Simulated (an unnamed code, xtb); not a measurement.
**Isomers of C2H5BN− in order of energy**

14 gas-phase structures of C2H5BN−, found in a search over its isomers (lower ones may exist). Each was relaxed with GFN2-xTB; where two conformers were screened, the lower at r2SCAN-D4/def2-SVPD is listed:

A. `[BH3-]NC#C`, a singlet
B. `[BH2-]=CN=C`, a singlet
C. `[BH3-]C1=NC1`, a singlet
D. `[BH2-]=NC=C`, a singlet
E. `[BH3-]C=C=N`, a singlet
F. `[BH3-]N=C=C`, a singlet
G. `[BH-]1=NCC1`, a singlet
H. `C=C1[BH2-]N1`, a singlet
I. `[H]/N=C/C=[BH2-]`, a singlet
J. `[BH2-]1[C@@H]2CN12`, a singlet
K. `[BH2-]1C=CN1`, a singlet
L. `C[BH2-]C#N`, a singlet
M. `[BH3-]CC#N`, a singlet
N. `[BH2-]1CC=N1`, a singlet

Question: Which do you expect lowest at r2SCAN-D4/def2-SVPD, and how would the others follow?

Answer: Calculated order at r2SCAN-D4/def2-SVPD: L (0.0), M (77.6), D (108.0), F (127.3), I (128.2), N (159.8), G (162.4), H (179.9), E (188.7), K (189.5), B (195.2), C (219.0), A (225.3), J (228.8) kJ/mol. Less than 1 kcal/mol parts F and I; N and G; E and K; A and J, so the order within those pairs means little.

Energies above the lowest of each column, in kJ/mol; the last columns are at B3LYP-D3(BJ)/def2-SVPD geometries and were run for some of them only (a dash: not run or not comparable):

```tsv
structure	GFN2-xTB	HF/STO-3G	r2SCAN-D4/def2-SVPD	B3LYP-D3(BJ)/def2-SVPD	CCSD(T)/def2-SVPD + ΔMP2/def2-TZVPPD
L	16.8	0.0	0.0	0.0	0.0
M	0.0	108.4	77.6	76.8	81.5
D	33.0	294.8	108.0	105.5	138.9
F	24.1	244.0	127.3	–	–
I	80.9	333.2	128.2	–	–
N	85.2	189.9	159.8	–	–
G	107.7	245.6	162.4	–	–
H	108.0	304.9	179.9	–	–
E	99.5	350.0	188.7	–	–
K	114.2	291.7	189.5	–	–
B	104.3	358.2	195.2	–	–
C	104.8	269.4	219.0	–	–
A	101.0	349.2	225.3	–	–
J	108.9	282.6	228.8	–	–
```

CCSD(T)/def2-SVPD + ΔMP2/def2-TZVPPD puts L lowest of those it was run on; GFN2-xTB picks M. Flexible structures stand in one conformer each, not always the lowest. Frequencies (B3LYP-D3(BJ)/def2-SVPD) were run for D, L, M alone. ΔMP2 is the change of the MP2 energy from the smaller to the larger basis.

Over these structures GFN2-xTB departs from r2SCAN-D4/def2-SVPD by 24.2 kJ/mol on average once a common shift is removed. The r2SCAN-D4/def2-SVPD energy: about 1.6 s on a shared host (unnamed code).

Hardware used for the timed runs behind this: 2 threads of Intel Xeon Platinum 8259CL (Skylake/Cascade Lake). The machines were shared, and the unnamed code was a development build.
